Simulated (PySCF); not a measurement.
Planning a core-ionisation job on `C=C=CC(C)(F)F`.

Method: delta-SCF UKS PBE0, pcX-2 on the ionised atom, pcseg-1 elsewhere, spin-free X2C (PySCF 2.14.0). Geometry: PBE0-D3(BJ)/def2-SVP. Work: ΔSCF core ionisation, 6 holes, density fitting. The input is one job of a driver script: a line of settings, then coordinates in Å.

Command:
```bash
OMP_NUM_THREADS=1 python probes_run.py task.json out
```

Input:
```
{"job": {"kind": "xps", "xc": "PBE0"}, "charge": 0, "multiplicity": 1}
C      2.045641    -0.289325    -1.293572
C      1.262302    -0.509056    -0.271602
C      0.473138    -0.728914     0.748369
C     -0.888271    -0.114836     0.926311
C     -1.348278     0.828739    -0.150976
F     -0.900984     0.533546     2.126863
F     -1.792073    -1.130080     1.049984
H      2.774024     0.528391    -1.283162
H      1.999038    -0.919176    -2.188113
H      0.781542    -1.401339     1.557667
H     -0.670736     1.689396    -0.216419
H     -2.357948     1.177189     0.103638
H     -1.373751     0.316752    -1.121234
```

Hardware: Arm Neoverse V1, one thread, shared host. PySCF's memory limit was set to 1760 MB.

The basis has 159 functions.

What wall time should be expected on this hardware?

About 54 s. The run took 96 SCF cycles in all, 9.0 s a hole on average.

Estimate the peak memory.

About 0.71 GiB. Peak memory is the resident size of the whole Python process, interpreter and libraries included.

At this speed, how long would 5000 such jobs take on 96 cores, one job a core?

5000/96 gives 53 rounds of 54 s, about 48 min of wall time and 75 core-hours, if the jobs don't slow each other.

Times come from a shared host and carry two figures at best.
